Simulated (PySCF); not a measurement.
C3H6AlClO2 (SMILES CC(=O)[O][Al]([CH3])[Cl]), singlet, geometry from GFN2-xTB (such geometries of metal compounds can be far from the true shape), atoms displaced at random by about 0.03 Å a coordinate.

Here is a job for PySCF.
```python
from pyscf import gto, scf, dft

mol = gto.M(
    atom='''
Al   -0.04556797    0.62944601    0.48564117
Cl    1.10272130    1.89421567   -0.62805421
C    -1.26377498    0.88103502    2.01961792
H    -1.77835278   -0.09171843    2.27861732
H    -1.96696816    1.61380933    1.97917672
H    -0.63060718    1.20184506    2.92369824
O    -0.98613981   -0.56322480   -0.86462676
C    -0.22389141   -1.46313025   -0.38976861
C    -0.24204125   -2.87236258   -0.94250755
O     0.70085030   -1.15167142    0.47539671
H     0.67693003   -3.29610195   -0.86632025
H    -0.64040389   -2.73978911   -2.01173258
H    -1.03235326   -3.40327211   -0.39521997
''',
    basis='sto-3g',
    verbose=4,
)

mf = dft.RKS(mol)
mf.xc = 'tpss'
mf.kernel()
g = mf.nuc_grad_method()
grad = g.kernel()
```

**Question.** What does this run give for the Mulliken (on the basis functions themselves) charges in atom order, total energy, dipole moment, number of basis functions, HOMO energy?

**Answer.** 
```
Item                                                                                                                                                                                        Result
------------------------------------------------------------------  ------------------------------------------------------------------------------------------------------------------------------
Mulliken (on the basis functions themselves) charges in atom order  Al1 0.96, Cl2 -0.44, C3 -0.41, H4 0.05, H5 0.07, H6 0.04, O7 -0.25, C8 0.19, C9 -0.23, O10 -0.26, H11 0.11, H12 0.09, H13 0.09
total energy                                                                                                                                                                          -959.8745 Eh
dipole moment                                                                                                                                                                               2.88 D
number of basis functions                                                                                                                                                                       49
HOMO energy                                                                                                                                                                               -4.17 eV
```
